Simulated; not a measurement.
Question: Ionisation ladder of radon, from Rn33+ to Rn43+. Each ion is in the ground configuration listed by NIST, and IE = E(next ion) - E(this ion). Method: scalar-relativistic Kohn-Sham, PBEsol, spin-polarised, spherical densities, finite nucleus; open shells are filled with parallel spins first (spin-orbit coupling, left out, can overturn this in heavy ions); Fermi nuclear charge, rms radius 5.6915 fm; computed with a radial shooting solver on a logarithmic mesh with Libxc functionals.

species  configuration  IE, Delta-SCF (eV)  -e(HOMO) (eV)     HOMO  <r> HOMO (bohr)
Rn33+    [Kr] 4d10 4f7                   ?         1287.6    4f up            0.354
Rn34+    [Kr] 4d10 4f6              1380.1         1349.2    4f up            0.350
Rn35+    [Kr] 4d10 4f5              1443.2         1411.9    4f up            0.346
Rn36+    [Kr] 4d10 4f4                   ?         1475.5    4f up            0.342
Rn37+    [Kr] 4d10 4f3              1572.3         1540.1    4f up            0.339
Rn38+    [Kr] 4d10 4f2              1638.3         1605.6    4f up            0.335
Rn39+    [Kr] 4d10 4f1              1705.1         1672.0    4f up            0.332
Rn40+        [Kr] 4d10              2049.4         2019.3       4d            0.353
Rn41+         [Kr] 4d9                   ?         2082.5  4d down            0.350
Rn42+         [Kr] 4d8              2176.5         2146.0  4d down            0.348
Rn43+         [Kr] 4d7                   ?         2209.9  4d down            0.346

Estimate the withheld Delta-SCF values.

Answer: Rn33+: 1318.0 eV (NIST 1310); Rn36+: 1507.3 eV (NIST 1520); Rn41+: 2112.8 eV (NIST 2094); Rn43+: 2240.5 eV (NIST 2227).

Timing: 12 timed runs behind this needed 0.26 to 7.1 s of wall time each (median 0.33 s), on one thread (processor not recorded).
